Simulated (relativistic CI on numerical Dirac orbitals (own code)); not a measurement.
## Energy levels of Ts59+

Method of calculation: Dirac-Coulomb-Breit CI, KLI orbitals optimised for each configuration, model QED, unscaled Slater integrals (own radial code, finite nucleus).

CI space (outside the closed core [Ar] 3d10): 4s2.4p6.4d10.4f12, 4s2.4p6.4d9.4f13, 4s2.4p6.4d10.4f11.5s, 4s2.4p6.4d8.4f14, 4s2.4p6.4d10.4f10.5s2, 4s2.4p5.4d10.4f13, 4s2.4p6.4d10.4f11.5p, 4s2.4p6.4d10.4f10.5s.5p, 4s2.4p6.4d9.4f12.5s, 4s2.4p6.4d8.4f13.5s, 4s2.4p4.4d10.4f14, 4s.4p6.4d10.4f13, 4s2.4p6.4d10.4f11.5f, 4s2.4p5.4d10.4f11.5s2, 4p6.4d10.4f14, 4s.4p6.4d9.4f14. Levels of other configurations are missing.

```csv
No.,Configuration,Term,J,E (eV),%,Landé g
41,4f11(2D°).5s,1D°,2,555.907,40,0.992
42,4f11(2P°).5s,3P°,0,556.350,75,
43,4s2.4p6.4d9.4f13,3H°,6,557.348,100,1.155
44,4f11(2I°).5s,3I°,7,557.400,73,1.095
45,4f11(2P°).5s,3P°,1,557.444,45,1.290
46,4f11(2I°).5s,3I°,6,557.546,58,1.034
47,4f11(2L°).5s,3L°,9,558.812,100,1.100
48,4f11(2I°).5s,1I°,6,558.989,56,1.033
49,4f11(2I°).5s,3I°,5,559.115,46,0.953
50,4s2.4p6.4d9.4f13,3F°,4,560.092,62,1.142
51,4f11(4D°).5s,5D°,2,560.198,37,1.101
52,4f11(4D°).5s,5D°,4,560.388,62,1.347
53,4f11(2L°).5s,1L°,8,560.431,54,0.995
54,4f11(2D°).5s,3D°,1,560.847,65,0.748
55,4f11(4D°).5s,3D°,2,561.652,35,0.844
56,4f11(2F°).5s,3F°,3,561.801,22,1.085
57,4f11(4D°).5s,3D°,3,563.313,54,1.201
58,4f11(2G°).5s,3G°,5,567.604,41,1.084
59,4f11(2H°).5s,3H°,4,567.640,54,0.893
60,4s2.4p6.4d9.4f13,1D°,2,571.614,57,1.078
61,4f11(2G°).5s,3G°,3,574.064,75,0.823
62,4f11(2G°).5s,3G°,4,574.371,39,1.077
63,4s2.4p6.4d9.4f13,3G°,5,580.339,88,1.166
64,4s2.4p6.4d9.4f13,3D°,3,581.226,52,1.160
65,4f11(2F°).5s,3F°,2,587.144,91,0.668
66,4f11(2F°).5s,3F°,3,588.040,53,1.047
67,4s2.4p6.4d9.4f13,1P°,1,591.869,51,1.100
68,4f11(4I°).5s,5I°,5,592.076,58,0.927
69,4f11(4I°).5s,5I°,6,592.147,40,1.074
70,4f11(4I°).5s,5I°,4,596.254,40,0.886
```

Energies count from the lowest computed level; ° marks odd parity. Percentages are summed over parent terms; the parents shown are those of the largest component, closed shells are left out there.

The mean weight of the leading LS term, summed over parents, in these 30 levels is 57 %, and that of the leading jj configuration (from the same eigenvectors) 99 %, so jj coupling describes them better and the LS labels are nominal.

At this charge energies of transitions that change n are usually good to better than 1 %, and those within a shell (Δn = 0) to a few per cent.

LS names give the leading component of a level, which can be under half, so a name can repeat, a term be missing and a line seem to break the LS rules.

The run behind this needed 1.7 s on one thread (processor not recorded).
